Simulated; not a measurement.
Reactions of BFH$_{5}$NSi (`NB(F)[SiH3]`).

Computed with an electronic-structure code on PBE0-D4/def2-TZVP structures; ΔE is electronic, products minus reactants. CCSD(T)/CBS is the MP2 limit (def2-TZVPP, def2-QZVPP) plus CCSD(T) − MP2 in def2-TZVPP, frozen cores. This one scheme is used for every species. Double bonds are as drawn, so ΔE can hold a change between cis and trans. DFT in def2-TZVPP. def2 core potentials past Kr. For Br, In, Se outer-core shells are correlated without core-valence functions, which leaves a few kJ/mol of doubt a bond. Scalar relativity is left out up to krypton. One conformer a species, not always the lowest. Close contacts that the SMILES don't draw, and that count in the energies: O···B 1.65 Å in `BC(O)OC`.

```
                                                                             reaction  PBE-D4 (kcal/mol)  B2PLYP (kcal/mol)  CCSD(T)/CBS(def2) (kcal/mol)
         `NB(F)[SiH3]` + `C[NH][Al]([F])[Br]` → `CNB(F)[SiH3]` + `[NH2][Al]([F])[Br]`               -2.1               -1.7                          -2.2
                      `NB(F)[SiH3]` + `N/C=C/[SiH3]` → `NB(F)/C=C/[SiH3]` + `N[SiH3]`              -18.9              -25.3                         -26.7
                                `NB(F)[SiH3]` + `BC(O)OC` → `BC([SiH3])OC` + `NB(O)F`              -38.2              -41.9                         -43.1
            `NB(F)[SiH3]` + `F[CH2][AlH][SiH3]` → `NB(F)F` + `[SiH3][CH2][AlH][SiH3]`              -62.3              -67.3                         -68.5
                              `NB(F)[SiH3]` + `BCC(F)Cl` → `BCB(N)[SiH3]` + `FC(F)Cl`               29.8               34.7                          34.5
             `NB(F)[SiH3]` + `[OH][In]([OH])[SH]` → `[OH][In]([SH])[O][SiH3]` + `NBF`              -24.0              -30.8                         -30.8
                                        `NB(F)[SiH3]` + `C=N` → `C=NB(F)[SiH3]` + NH₃                6.6                9.0                           9.6
                                                `NB(F)[SiH3]` + H–F → `NB(F)F` + SiH₄              -34.8              -40.4                         -37.5
                                           `NB(F)[SiH3]` + H₂Se → `NB(F)[SeH]` + SiH₄              -14.9              -17.0                         -17.0
`NB(F)[SiH3]` + `C[O][Al]([OH])[O][SiH3]` → `CB(N)F` + `[OH][Al]([O][SiH3])[O][SiH3]`              -50.4              -57.2                         -57.5
```

Largest T1 diagnostic: 0.016, for `[OH][In]([OH])[SH]`.

Wall times of runs on species here (2 to 14 atoms): PBE-D4/def2-TZVPP single point (29 runs), 0.2 to 4.8 s each on 2 to 8 threads, plus one NVIDIA H100 GPU for one of the runs; CCSD(T)/def2-QZVPP single point (7 runs), 0.75 s to 2.8 min each on 2 to 4 threads; PBE0-D4/def2-TZVP relaxation (29 runs), 0.76 s to 2 min each on 2 to 8 threads, plus one NVIDIA H100 GPU for one of the runs; PBE0-D4/def2-TZVP vibrational analysis (24 runs), 1.2 s to 3.2 min each on 2 to 8 threads, plus one NVIDIA H100 GPU for one of the runs. They ran on various AMD EPYC, Arm Neoverse and Intel Xeon processors (where recorded). Some hosts and some GPUs were shared, and the program was a development build.
